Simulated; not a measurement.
U, 92 electrons, occupied as [Rn] 5f3 6d2 7s1 (not the ground configuration).

Method: Dirac Kohn-Sham, BLYP, spin-unpolarised, spherical densities, point nucleus; open shells are shared between the two j in proportion to 2j + 1; computed with a radial shooting solver on a logarithmic mesh with Libxc functionals.

Energy parts (eV):
part                       energy
total                  -764207.43
kinetic                 937992.95
electron-nucleus      -1974184.73
Hartree                 285046.08
exchange-correlation    -13061.73

Orbitals (lengths in bohr, moments of r in powers of bohr):
| orbital | occ. | eigenvalue (eV) | <r^2> | <r> | small-component weight |
|---|---|---|---|---|---|
| 1s1/2 | 2 | -115844.0 | 0.0002613 | 0.01364 | 1.28e-01 |
| 2s1/2 | 2 | -21633.25 | 0.003852 | 0.05648 | 3.01e-02 |
| 2p1/2 | 2 | -20855.01 | 0.002656 | 0.04576 | 3.02e-02 |
| 2p3/2 | 4 | -17024.22 | 0.003821 | 0.05599 | 2.55e-02 |
| 3s1/2 | 2 | -5459.461 | 0.02492 | 0.1471 | 1.03e-02 |
| 3p1/2 | 2 | -5106.954 | 0.02240 | 0.1382 | 1.03e-02 |
| 3p3/2 | 4 | -4224.278 | 0.02853 | 0.1566 | 8.89e-03 |
| 3d3/2 | 4 | -3668.277 | 0.02141 | 0.1351 | 8.79e-03 |
| 3d5/2 | 6 | -3489.311 | 0.02304 | 0.1405 | 8.44e-03 |
| 4s1/2 | 2 | -1389.921 | 0.1157 | 0.3199 | 3.74e-03 |
| 4p1/2 | 2 | -1231.362 | 0.1155 | 0.3183 | 3.64e-03 |
| 4p3/2 | 4 | -1001.233 | 0.1431 | 0.3549 | 3.11e-03 |
| 4d3/2 | 4 | -749.3642 | 0.1426 | 0.3517 | 2.90e-03 |
| 4d5/2 | 6 | -707.0760 | 0.1513 | 0.3626 | 2.77e-03 |
| 4f5/2 | 6 | -376.1018 | 0.1453 | 0.3521 | 2.43e-03 |
| 4f7/2 | 8 | -365.0873 | 0.1497 | 0.3575 | 2.38e-03 |
| 5s1/2 | 2 | -307.8774 | 0.4981 | 0.6675 | 1.20e-03 |
| 5p1/2 | 2 | -246.4225 | 0.5421 | 0.6947 | 1.11e-03 |
| 5p3/2 | 4 | -191.9464 | 0.6724 | 0.7740 | 9.25e-04 |
| 5d3/2 | 4 | -102.2565 | 0.8560 | 0.8681 | 7.32e-04 |
| 5d5/2 | 6 | -94.1870 | 0.9126 | 0.8963 | 6.92e-04 |
| 6s1/2 | 2 | -46.6190 | 2.431 | 1.475 | 2.92e-04 |
| 6p1/2 | 2 | -28.9339 | 3.082 | 1.655 | 2.31e-04 |
| 6p3/2 | 4 | -20.1028 | 4.084 | 1.902 | 1.75e-04 |
| 7s1/2 | 1 | -3.8412 | 19.64 | 4.158 | 3.42e-05 |
| 5f5/2 | 1.28571 | -2.7246 | 2.880 | 1.498 | 2.91e-04 |
| 6d3/2 | 0.8 | -2.0441 | 13.35 | 3.311 | 5.85e-05 |
| 5f7/2 | 1.71429 | -1.9056 | 3.192 | 1.564 | 2.75e-04 |
| 6d5/2 | 1.2 | -1.5989 | 15.83 | 3.590 | 4.98e-05 |

The highest occupied level is 6d5/2 at -1.599 eV. The density falls to 0.001 e/bohr^3 at r = 5.27 bohr. Summed over all electrons, <r^2> = 104.6 bohr^2, which gives a Langevin (diamagnetic) susceptibility term of -82.8 x 10^-6 cm^3/mol.

Timing: the run behind this took 0.27 s of wall time on one thread (processor not recorded).
